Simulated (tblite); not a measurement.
acetone (C$_{3}$H$_{6}$O), singlet, at a GFN2-xTB geometry; GFN1-xTB with ALPB(water) run with tblite 0.6.0.

tblite was given this input:
```
$ tblite run mol.xyz --method gfn1 --charge 0 --spin 0 --alpb water --json tblite.json --no-restart

# file mol.xyz
10

O     -0.00202356     0.00502782     1.40163302
C     -0.00028613     0.00071094     0.19819253
C     -0.00598572     1.26596943    -0.62421820
C      0.00777494    -1.27041500    -0.61510003
H      0.00018810     2.13672408     0.02569315
H     -0.00028442    -2.13648476     0.04102096
H     -0.89240581     1.29081337    -1.25420279
H      0.86770223     1.28962202    -1.27163889
H      0.89601009    -1.29976872    -1.24232811
H     -0.86404026    -1.29872071    -1.26485435
```

**Question.** What does tblite print? Leave out banner, timings and long lists.

**Answer.** 
```
xTB calculator
 | screened Coulomb repulsion
 | Coulomb electrostatics
 |  * isotropic Klopman-Ohno-Mataga-Nishimoto electrostatics
 |  * onsite third-order electrostatics
 | DFT-D3(BJ) dispersion correction
 | Interactions (3)
 | [1] alpb/gbsa reaction field model
 | [2] cds contribution to solvation
 | [3] empirical free energy shift and standard state/solvent correction

halogen bonding energy    0.0000000000000E+00 Eh
repulsion energy          1.7146050865803E-01 Eh
dispersion energy        -2.5043404146449E-03 Eh
interaction energy        3.5162120808024E-03 Eh
number of electrons       2.4000000000000E+01 e
integral cutoff           1.9731147476801E+01 bohr

------------------------------------------------------------
  cycle        total energy    energy error   density error
------------------------------------------------------------
      1     -14.09327013635  -1.4265743E+01   6.1627735E-01
      2     -14.27650522376  -1.8323509E-01   3.3620034E-01
      3     -14.27915343093  -2.6482072E-03   1.3758912E-01
      4     -14.27934159488  -1.8816395E-04   1.1097012E-02
      5     -14.27951842877  -1.7683389E-04   3.5234929E-03
      6     -14.27951525390   3.1748678E-06   3.4778962E-03
      7     -14.27953939162  -2.4137721E-05   2.0162243E-04
      8     -14.27953946446  -7.2841608E-08   2.1230134E-05
      9     -14.27953946435   1.0927437E-10   1.7715650E-05
------------------------------------------------------------

electronic energy        -1.4452011844679E+01 Eh
total energy             -1.4279539464355E+01 Eh

Post processing:
 | Mayer-Wiberg bond orders

[Info] JSON dump of results written to 'tblite.json'
```
